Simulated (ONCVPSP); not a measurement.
# Building the ONCV potential for Rn (Z = 86) (LDA (Perdew-Wang 92), fully relativistic).

* Element: Rn (Z = 86)
* Generator: ONCVPSP 4.0.1
* Type: optimised norm-conserving Vanderbilt (ONCV)
* Functional: LDA (Perdew-Wang 92)
* Relativity: fully relativistic
* Frozen core: [Kr] 4d10 4f14
* Valence charge: 26
* Reference configuration: 5s2 5p6 5d10 6s2 6p5 (charge +1)
* Partial waves: 5s+6s: rc 1.40 bohr, ncon 3, nbas 8, qcut 10.3 1/bohr, 2 projectors; 5p+6p: rc 1.40 bohr, ncon 3, nbas 7, qcut 10.1 1/bohr, 2 projectors; 5d: rc 0.45 bohr, ncon 4, nbas 7, qcut 24.8 1/bohr, 1 projector; f scattering state at 0.06 Ha: rc 1.30 bohr, ncon 3, nbas 7, qcut 8.2 1/bohr, 2 projectors, debl 2.9 Ha
* Local potential: polynomial inside 0.30 bohr (lpopt 5, dvloc0 0 Ha)
* Core correction: polynomial model core, fcfact 0.35

Open shells are filled in proportion to 2j + 1.

All-electron outer shells of the reference configuration (LDA (PZ), scalar-relativistic, ld1.x):

```csv
shell,level (eV),outermost node (bohr),outermost maximum (bohr)
4d,-528.63,0.18,0.36
4f,-226.50,–,0.32
5s,-211.28,0.42,0.72
5p,-137.28,0.45,0.81
5d,-55.77,0.48,0.94
6s,-31.09,0.90,1.64
6p,-16.16,1.04,2.00
```

Q: Does the generator finish with these settings?

A: No. ONCVPSP 4.0.1 stopped with "oncvpsp_r: lschvkbb convergence ERROR, n= 3 l= 2": the bound-state solver with the separable projectors failed. The 5d radius of 0.45 bohr lies inside the outermost node of the all-electron wave at 0.48 bohr.

The ONCVPSP run behind this lasted 3.2 s of wall time on one thread (processor not recorded).
